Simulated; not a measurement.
All-electron atom: the copper ion Cu+ in [Ne] 3s1.5 3p6 3d10 4p0.5 (fractional occupations, a model configuration).

All-electron calculation, scalar-relativistic Kohn-Sham, r2SCAN, spin-polarised, spherical densities, finite nucleus; open shells are filled with parallel spins first; meta-GGA in the generalised Kohn-Sham scheme; Fermi nuclear charge, rms radius 3.8823 fm. Program: a radial shooting solver on a logarithmic mesh with Libxc functionals.

Energy parts (Ry):
| part | energy |
|---|---|
| total | -3305.12636 |
| kinetic | 3354.28325 |
| electron-nucleus | -7934.30788 |
| Hartree | 1409.48854 |
| exchange-correlation | -134.59028 |

Orbitals (lengths in bohr, moments of r in powers of bohr):
| orbital | occ. | eigenvalue (Ry) | <r^2> | <1/r> |
|---|---|---|---|---|
| 1s up | 1 | -653.6966 | 0.003658 | 29.15 |
| 1s down | 1 | -653.6698 | 0.003658 | 29.15 |
| 2s up | 1 | -79.85222 | 0.06506 | 6.347 |
| 2s down | 1 | -79.83198 | 0.06506 | 6.345 |
| 2p up | 3 | -68.93451 | 0.05222 | 6.213 |
| 2p down | 3 | -68.91016 | 0.05222 | 6.212 |
| 3s up | 1 | -9.71714 | 0.5820 | 2.000 |
| 3s down | 0.5 | -9.62748 | 0.5848 | 1.995 |
| 3p up | 3 | -6.46874 | 0.6571 | 1.845 |
| 3p down | 3 | -6.38771 | 0.6614 | 1.840 |
| 3d up | 5 | -1.32273 | 1.218 | 1.432 |
| 3d down | 5 | -1.26399 | 1.234 | 1.424 |
| 4s up | 0 | -0.96984 | 7.506 | 0.5079 |
| 4s down | 0 | -0.91528 | 7.208 | 0.5185 |
| 4p up | 0.5 | -0.55416 | 13.05 | 0.3776 |
| 4p down | 0 | -0.48787 | 12.83 | 0.3847 |

The highest occupied level is 4p up at -7.540 eV. The configuration is held as typed, so some empty levels lie below it. Spin moment in Bohr magnetons: 1. The spin density at the nucleus is 73.17 e/bohr^3 (1s 0.89, 2s 0.51, 3s 71.76).

The run behind this took 0.21 s on one thread (processor not recorded).
